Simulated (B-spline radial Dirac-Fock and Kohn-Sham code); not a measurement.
## Binding energies of Es⁹⁺

System: einsteinium as Es⁹⁺, configuration [Rn] 5f4; nuclear rms radius 5.8505 fm (A = 252).

These are calculated numbers from a radial atomic solver; the model is Dirac-Fock energy differences between relaxed states, corrected for Breit and QED terms. The model has no electron correlation. Energies are counted from the vacuum level.

All terms are in eV, carry their sign (relaxation lowers the binding energy) and add up to the binding energy; ⟨r⟩ is the mean radius of the orbital in the initial state.

```csv
subshell,−ε (Koopmans),relaxation,Breit,self-energy,vacuum polarisation,binding energy,⟨r⟩ (bohr)
K,139626.6,-108.13,-622.45,-463.33,129.65,138562.4,0.012
L1,27166.8,-62.90,-80.42,-79.85,21.85,26965.5,0.050
L2,26246.4,-69.39,-133.31,-10.14,3.37,26036.9,0.040
L3,20692.5,-61.59,-66.66,-7.42,-0.62,20556.2,0.052
M1,7229.2,-34.24,-16.40,-18.75,5.18,7165.0,0.131
M2,6808.4,-36.07,-27.54,-2.87,0.89,6742.8,0.123
M3,5492.5,-31.82,-12.85,-2.02,-0.20,5445.6,0.143
M4,4841.7,-35.84,-11.78,1.13,-0.23,4795.0,0.123
M5,4588.7,-34.49,-7.80,0.51,-0.21,4546.7,0.129
N1,2085.8,-14.71,-3.92,-5.12,1.43,2063.5,0.284
N2,1890.4,-14.97,-6.72,-0.67,0.23,1868.2,0.281
N3,1530.2,-12.83,-2.65,-0.45,-0.07,1514.2,0.318
N4,1222.3,-13.28,-2.08,0.37,-0.08,1207.3,0.312
N5,1157.7,-12.68,-1.09,0.21,-0.07,1144.0,0.323
N6,751.8,-13.84,-0.14,0.34,-0.06,738.1,0.307
N7,734.2,-13.51,0.30,0.28,-0.06,721.2,0.312
O1,615.5,-4.89,-0.92,-1.35,0.38,608.7,0.578
O2,532.3,-4.70,-1.57,-0.13,0.05,525.9,0.596
O3,438.7,-3.77,-0.51,-0.07,-0.03,434.3,0.669
O4,312.1,-3.32,-0.29,0.12,-0.02,308.5,0.726
O5,297.4,-3.09,-0.07,0.08,-0.02,294.3,0.750
"O6,7",158.7,-1.98,0.16,0.08,-0.01,157.0,0.924
P1,206.0,-0.77,-0.22,-0.34,0.10,204.8,1.174
P2,174.1,-0.73,-0.36,-0.03,0.01,173.0,1.246
P3,151.3,-0.50,-0.11,-0.01,-0.01,150.7,1.394
```

For the deepest level, K (1s), the Breit terms make up -0.449 % of the binding energy, QED -0.241 % and orbital relaxation -0.078 %.

Spin-orbit splittings: 2p 5480.7 eV, 3p 1297.2 eV, 3d 248.2 eV, 4p 354.0 eV, 4d 63.23 eV, 4f 16.90 eV, 5p 91.62 eV, 5d 14.25 eV.
